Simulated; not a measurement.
Values are calculated unless marked as measured or tabulated.
All-electron atom: neutral lanthanum in [Xe] 5d1 6s2.

Code: a radial shooting solver on a logarithmic mesh with Libxc functionals. Model: Dirac Kohn-Sham, PBE, spin-unpolarised, spherical densities, finite nucleus; open shells fill j = l - 1/2 first; Fermi nuclear charge, rms radius 4.855 fm.

Energy parts (hartree):
total: -8497.1360
kinetic: 9092.5692
electron-nucleus: -20672.1707
Hartree: 3286.3447
exchange-correlation: -203.8791

Orbitals (lengths in bohr, moments of r in powers of bohr; r(max) is where P^2 peaks):
| orbital | occ. | eigenvalue (hartree) | <1/r> | r(max) | <r^4> | small-component weight |
|---|---|---|---|---|---|---|
| 1s1/2 | 2 | -1422.766 | 62.01 | 0.01608 | 1.918e-06 | 4.44e-02 |
| 2s1/2 | 2 | -226.4007 | 14.59 | 0.09109 | 0.0003178 | 9.62e-03 |
| 2p1/2 | 2 | -213.5266 | 14.57 | 0.06950 | 0.0002005 | 9.65e-03 |
| 2p3/2 | 4 | -198.3447 | 13.25 | 0.07466 | 0.0002480 | 9.09e-03 |
| 3s1/2 | 2 | -48.42343 | 5.254 | 0.2606 | 0.01308 | 2.93e-03 |
| 3p1/2 | 2 | -42.99421 | 5.166 | 0.2473 | 0.01223 | 2.87e-03 |
| 3p3/2 | 4 | -40.03525 | 4.837 | 0.2585 | 0.01437 | 2.71e-03 |
| 3d3/2 | 4 | -30.52380 | 4.700 | 0.2083 | 0.01114 | 2.59e-03 |
| 3d5/2 | 6 | -29.89079 | 4.616 | 0.2114 | 0.01171 | 2.55e-03 |
| 4s1/2 | 2 | -9.77716 | 2.171 | 0.6087 | 0.3394 | 8.95e-04 |
| 4p1/2 | 2 | -7.77920 | 2.067 | 0.6192 | 0.4010 | 8.30e-04 |
| 4p3/2 | 4 | -7.14983 | 1.960 | 0.6433 | 0.4685 | 7.81e-04 |
| 4d3/2 | 4 | -3.87424 | 1.741 | 0.6675 | 0.7397 | 6.40e-04 |
| 4d5/2 | 6 | -3.76497 | 1.715 | 0.6754 | 0.7777 | 6.27e-04 |
| 5s1/2 | 2 | -1.42655 | 0.8528 | 1.410 | 10.93 | 1.99e-04 |
| 5p1/2 | 2 | -0.88508 | 0.7522 | 1.543 | 18.47 | 1.58e-04 |
| 5p3/2 | 4 | -0.79301 | 0.7142 | 1.608 | 22.25 | 1.46e-04 |
| 6s1/2 | 2 | -0.13467 | 0.2840 | 3.826 | 764.9 | 2.47e-05 |
| 5d3/2 | 1 | -0.11657 | 0.4459 | 2.194 | 226.5 | 5.90e-05 |
| 5d5/2 | 0 | -0.10970 | 0.4358 | 2.233 | 250.0 | 5.65e-05 |
| 6p1/2 | 0 | -0.05382 | 0.2152 | 4.814 | 2442 | 1.38e-05 |
| 6p3/2 | 0 | -0.04758 | 0.2049 | 5.032 | 2957 | 1.26e-05 |

The highest occupied level is 5d3/2 at -3.172 eV. The density falls to 0.001 e/bohr^3 at r = 5.48 bohr. For comparison, the ionisation energy in NIST's Atomic Spectra Database is 5.577 eV (measured). In exact Kohn-Sham theory the highest level is minus the ionisation energy, but local and semilocal functionals leave it too shallow, through self-interaction and a potential that decays too fast; potentials with the right tail come closer. The electron density at the nucleus is 3.517e+05 e/bohr^3.

Beside tabulated values, note that spin-unpolarised runs miss the spin-polarisation part of the exchange energy of open shells.

Time and hardware: the run behind this took 0.34 s on one thread (processor not recorded).
